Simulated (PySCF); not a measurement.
# ²⁹Si chemical shifts

- coordinates at the GFN2-xTB level
- σ from GIAO-PBE0/pcSseg-1
- program: PySCF 2.14.0 with density-fitted response routines
- in vacuum, fast rotation and ring inversion assumed for equivalent nuclei, non-relativistic, a single conformation

Shieldings were converted by a linear fit to measured shifts: ²⁹Si: δ = 279.94 − 0.822σ (rms 8.9 ppm, 72 shifts, 25.8 ppm with the 6 outliers that the fit left out vs TMS, solution or neat liquid). Occasional misses reach two or three times the rms, and more in compound classes unlike the fitted ones.

Q: Give the ²⁹Si shifts of `CC[C@]1(S[SiH3])CO[SiH2]O1`, `C#C[Si@@H](C)[SiH2][SiH3]`, `CO[Si@H](S)CS[SiH3]`.

A: 
```json
{"compound": "[CH3:1][CH2:2][C@:3]1([S:4][SiH3:5])[CH2:6][O:7][SiH2:8][O:9]1", "environment": "Si8: silicon bonded to 2 O, 2 H, in a 5-membered ring", "δ (ppm)": "-7.8"}
{"compound": "[CH3:1][CH2:2][C@:3]1([S:4][SiH3:5])[CH2:6][O:7][SiH2:8][O:9]1", "environment": "Si5: silicon bonded to S, 3 H", "δ (ppm)": "-61.4"}
{"compound": "[CH:1]#[C:2][Si@@H:3]([CH3:4])[SiH2:5][SiH3:6]", "environment": "Si3: silicon bonded to 2 C, Si, H", "δ (ppm)": "-60.4"}
{"compound": "[CH:1]#[C:2][Si@@H:3]([CH3:4])[SiH2:5][SiH3:6]", "environment": "Si6: silicon bonded to Si, 3 H", "δ (ppm)": "-103.8"}
{"compound": "[CH:1]#[C:2][Si@@H:3]([CH3:4])[SiH2:5][SiH3:6]", "environment": "Si5: silicon bonded to 2 Si, 2 H", "δ (ppm)": "-109.8"}
{"compound": "[CH3:1][O:2][Si@H:3]([SH:4])[CH2:5][S:6][SiH3:7]", "environment": "Si3: silicon bonded to C, O, S, H", "δ (ppm)": "-6.6"}
{"compound": "[CH3:1][O:2][Si@H:3]([SH:4])[CH2:5][S:6][SiH3:7]", "environment": "Si7: silicon bonded to S, 3 H", "δ (ppm)": "-47.6"}
```

Q: Order these by ²⁹Si shift, lowest first.
A. O[SiH2]O
B. C#CC[P@@](C)(=O)N([SiH3])[SiH3]
C. C#C[SiH2]CC#N
D. C[Si](C)(C)O[C@H]1OCC1=O

A: C (-61.1 ppm, silicon bonded to 2 C, 2 H), B (-50.2 ppm, silicon bonded to N, 3 H), A (-29.8 ppm, silicon bonded to 2 O, 2 H), D (10.2 ppm, silicon bonded to 3 C, O).

Run times: 7 timed runs behind this (PBE0/pcSseg-1 NMR shielding; inputs of 7 to 22 atoms) took 5.3 s to 2.5 min of wall time each (median 51 s), on one thread of various Arm Neoverse and Intel Xeon processors (where recorded). Some hosts were shared with other jobs, which can slow a run.
